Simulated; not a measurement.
Results of a calculation; reference values are marked as such.
All-electron atom: Li in 1s1 2s1 2p1 (not the ground configuration).

Code: a radial shooting solver on a logarithmic mesh with Libxc functionals. Model: non-relativistic Kohn-Sham, LDA (Slater exchange, Perdew-Wang correlation), spin-polarised, spherical densities, point nucleus; open shells are filled with parallel spins first.

Energy parts (eV):
total: -143.410
kinetic: 142.262
electron-nucleus: -318.409
Hartree: 67.039
exchange-correlation: -34.302

Orbitals (lengths in bohr, moments of r in powers of bohr; r(90%) holds 90 % of the orbital's charge):
orbital  occ.  eigenvalue (eV)   <1/r>   <r^2>  r(90%)     <r>
1s up       1         -78.3082   2.927  0.3631   0.928  0.5187
2s up       1          -5.7275  0.5108   9.359    4.40   2.805
2p up       1          -3.3870  0.4626   10.19    4.76   2.852

The highest occupied level is 2p up at -3.387 eV. Virial ratio -V/T = 2.00807.

Timing: the run behind this took 0.05 s on one thread (processor not recorded).
